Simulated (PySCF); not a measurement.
Geometry:
```
atom   x (Å)   y (Å)   z (Å)
 Al1   0.464   0.704  -1.692
  S2   0.434   0.651   0.703
  C3   0.983  -1.066   0.866
  C4  -1.361   0.468   0.845
  H5   0.466  -1.682   0.118
  H6   0.796  -1.418   1.889
  H7   2.062  -1.067   0.664
  H8  -1.709  -0.265   0.105
  H9  -1.622   0.168   1.868
 H10  -1.791   1.453   0.622
 F11   2.088   0.653  -2.049
 F12  -0.409   2.086  -2.009
 F13  -0.370  -0.738  -1.906
```

Geometry: PBE0-D3(BJ)/def2-SVP; GIAO shifts from PySCF 2.14, gas phase, non-relativistic, averaged over equivalent atoms.

At PBE0/pcSseg-1 (pcSseg-2 on Al) (182 basis functions, 43 s wall time on 1 thread of an Intel Xeon, shared host):
```tsv
atoms	δ (ppm)
Al1	68.1
S2	-99.1
C3/C4	21.6
H5/H6/H7/H8/H9/H10	2.43
F11/F12/F13	-191.8
```

Shifts are taken against calculated references (same method and geometry level): [Al(H2O)6]3+ for ²⁷Al (σref 576.18); CS2 for ³³S (σref 495.66); ¹³C (σref 184.41) and ¹H (σref 31.27) against TMS; ¹⁹F (σref 177.25) vs CFCl3.

What do these become at B3LYP/pcSseg-1 (pcSseg-2 on Al)?

Results:


```csv
atoms,δ at B3LYP/pcSseg-1 (pcSseg-2 on Al),change
Al1,68.7,+0.6
S2,-80.3,+18.8
C3/C4,22.7,+1.1
H5/H6/H7/H8/H9/H10,2.43,+0.00
F11/F12/F13,-194.1,-2.3
```

References, each an isolated molecule treated in the same way: ²⁷Al (σ = 571.15 ppm) against [Al(H2O)6]3+; ³³S (σ = 485.41 ppm) vs CS2; ¹³C (σ = 179.24 ppm) and ¹H (σ = 31.38 ppm) against TMS; CFCl3 for ¹⁹F (σ = 171.94 ppm).

The largest change is at S2 (sulfur bonded to 2 C, Al). Cost: 182 basis functions, 36 s wall time on 1 thread of an Intel Xeon, shared host.

The averaged F atoms aren't alike in the static structure (σ from 363 to 382 ppm); the average presumes fast exchange among these sites. Unscaled 19F shifts against computed CFCl3 carry errors that often reach 10 to 50 ppm.
